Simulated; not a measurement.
Ionisation of neutral americium, [Rn] 5f7 7s2, to [Rn] 5f7 7s1 as the strength of local exchange is varied. Method: Dirac Kohn-Sham, Slater X-alpha exchange (alpha = 2/3 is LDA exchange), no correlation, spin-unpolarised, spherical densities, finite nucleus; open shells fill j = l - 1/2 first; Fermi nuclear charge, rms radius 5.9048 fm; computed with a radial shooting solver on a logarithmic mesh with Libxc functionals.

| alpha | E(Am) (hartree) | exchange (hartree) | IE (eV) | -e of the level emptied (eV) | <r> of it (bohr) |
|---|---|---|---|---|---|
| 0.667 | -30471.2387 | -483.0361 | 5.743 | 3.222 (7s1/2) | 4.153 |
| 0.705 | -30498.7712 | -511.0423 | 5.923 | 3.382 (7s1/2) | 4.113 |
| 0.721 | -30510.3716 | -522.8497 | 6.000 | 3.452 (7s1/2) | 4.096 |
| 0.738 | -30522.7022 | -535.4052 | 6.083 | 3.526 (7s1/2) | 4.078 |
| 0.958 | -30682.7455 | -698.8164 | 7.226 | 4.582 (7s1/2) | 3.854 |
| 1.008 | -30719.2407 | -736.1956 | 7.503 | 4.841 (7s1/2) | 3.806 |

NIST Atomic Spectra Database: 5.974 eV (measured). The Delta-SCF value meets it near alpha = 0.72. Spin polarisation and multiplet splitting are left out, so open shells lie too high by an amount that depends on their filling.

Beside tabulated values, note that spin-unpolarised runs miss the spin-polarisation part of the exchange energy of open shells.

Timing: 12 timed runs behind this needed 0.21 to 0.25 s of wall time each (median 0.22 s), on one thread (processor not recorded).
